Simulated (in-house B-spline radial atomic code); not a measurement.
B3LYP (VWN-RPA) excitations of Og VII (Og6+)

Method: B3LYP (VWN-RPA). Computed with an all-electron radial atomic-structure program (B-spline basis): linear response of the closed shell [Rn] 5f14 6d10 7s2 with the functional's adiabatic kernel; scalar-relativistic (spin-free one-electron X2C), finite nucleus, no spin-orbit coupling, no double excitations, S, P, D and F terms only; shells from n = 5 respond. Only terms of natural parity with L up to 3 were computed.

The configuration is carried over from the isoelectronic series.

Spin-orbit coupling is strong here, so these LS terms don't match observed levels.

Command:
```bash
python run_td.py task.json out
```
Settings (radii: box in bohr, nucleus in fm):
```
Z                        118
electrons                112
configuration            [Rn] 5f14 6d10 7s2
hamiltonian              x2c
method                   b3lyp
box_radius               14.35
rms_radius               6.13519
intervals                69
```

Run time, properties included: 5.4 s on 1 thread of Intel(R) Xeon(R) Platinum 8488C (Sapphire Rapids), on a shared host.

The lowest states, in the order of their Tamm-Dancoff energies; the method's threshold (minus the highest occupied level) is 88.80 eV. Labels give the largest channel, * marks a mixed state, and oscillator strengths are full-response dipole values. Semilocal kernels can invert the small singlet-triplet splittings of Rydberg terms. Energies in eV:

```json
{"state": "7s → 7p 3P", "full response": "24.712", "Tamm-Dancoff": "24.766", "oscillator strength": "-"}
{"state": "7s → 7p 1P", "full response": "27.405", "Tamm-Dancoff": "27.684", "oscillator strength": "1.49"}
{"state": "6d → 7p 3P", "full response": "36.40", "Tamm-Dancoff": "36.44", "oscillator strength": "-"}
{"state": "6d → 7p 3F", "full response": "36.55", "Tamm-Dancoff": "36.59", "oscillator strength": "-"}
{"state": "6d → 7p 1F", "full response": "?", "Tamm-Dancoff": "?", "oscillator strength": "-"}
{"state": "6d → 7p 1P", "full response": "38.57", "Tamm-Dancoff": "38.73", "oscillator strength": "1.62"}
{"state": "7s → 6f 3F", "full response": "42.23", "Tamm-Dancoff": "42.26", "oscillator strength": "-"}
{"state": "7s → 6f 1F", "full response": "43.58", "Tamm-Dancoff": "43.61", "oscillator strength": "-"}
{"state": "7s → 8s 3S", "full response": "45.58", "Tamm-Dancoff": "45.58", "oscillator strength": "-"}
{"state": "7s → 7d 3D", "full response": "?", "Tamm-Dancoff": "?", "oscillator strength": "-"}
{"state": "7s → 8s 1S", "full response": "46.33", "Tamm-Dancoff": "46.37", "oscillator strength": "-"}
{"state": "7s → 7d 1D", "full response": "46.56", "Tamm-Dancoff": "46.57", "oscillator strength": "-"}
{"state": "6d → 6f 3P", "full response": "53.13", "Tamm-Dancoff": "53.18", "oscillator strength": "-"}
{"state": "6d → 6f 3F", "full response": "54.14", "Tamm-Dancoff": "54.16", "oscillator strength": "-"}
{"state": "7s → 8p 3P", "full response": "55.23", "Tamm-Dancoff": "55.23", "oscillator strength": "-"}
{"state": "7s → 8p 1P", "full response": "55.23", "Tamm-Dancoff": "55.23", "oscillator strength": "0.225"}
```

Task: Where does 6d → 7p 1F lie?

Result: At 37.33 eV in full response, 37.33 eV in Tamm-Dancoff.

Task: Where does 7s → 7d 3D lie?

Result: At 46.01 eV in full response, 46.02 eV in Tamm-Dancoff.

Task: How large is the singlet-triplet splitting of 7s → 7p (P terms) in Tamm-Dancoff?

Result: 2.92 eV, from the unrounded values.

Task: What polarisabilities and dispersion coefficient does the method give?

Result: Dipole 4.797 bohr³, quadrupole 8.087 bohr⁵, C6 31.91 hartree·bohr⁶ for two such species.
